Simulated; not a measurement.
Values are calculated unless marked as measured or tabulated.
Q: Cm75+, 21 electrons, occupied as [Ar] 3d3. Code: a radial shooting solver on a logarithmic mesh with Libxc functionals. Model: scalar-relativistic Kohn-Sham, LB94 model potential, spin-polarised, spherical densities, finite nucleus; open shells are filled with parallel spins first (spin-orbit coupling, left out, can overturn this in heavy ions); Fermi nuclear charge, rms radius 5.8153 fm. Some entries of the table are withheld. Estimate them.

| orbital | occ. | eigenvalue (eV) | <r^2> (bohr^2) | <1/r> (bohr^-1) |
|---|---|---|---|---|
| 1s down | 1 | -135358.8 | 0.0002310 | 132.8 |
| 1s up | 1 | -135358.2 | 0.0002310 | 132.8 |
| 2s down | 1 | -30700.05 | 0.003388 | 31.51 |
| 2s up | 1 | -30699.84 | 0.003391 | 31.50 |
| 2p down | 3 | -26252.85 | 0.003083 | 25.71 |
| 2p up | 3 | -26252.66 | 0.003086 | 25.70 |
| 3s up | 1 | -11807.57 | 0.02018 | 12.12 |
| 3s down | 1 | -11780.22 | 0.02021 | 12.10 |
| 3p up | 3 | -10549.50 | 0.02136 | 10.50 |
| 3p down | 3 | -10523.18 | 0.02140 | 10.49 |
| 3d up | 3 | -9670.971 | 0.01715 | (1) |
| 3d down | 0 | -9645.378 | 0.01716 | (2) |

A: 
(1) 3d up <1/r> (bohr^-1): 9.716
(2) 3d down <1/r> (bohr^-1): 9.719

Run time: the calculation behind this needed 0.12 s on one thread (processor not recorded).
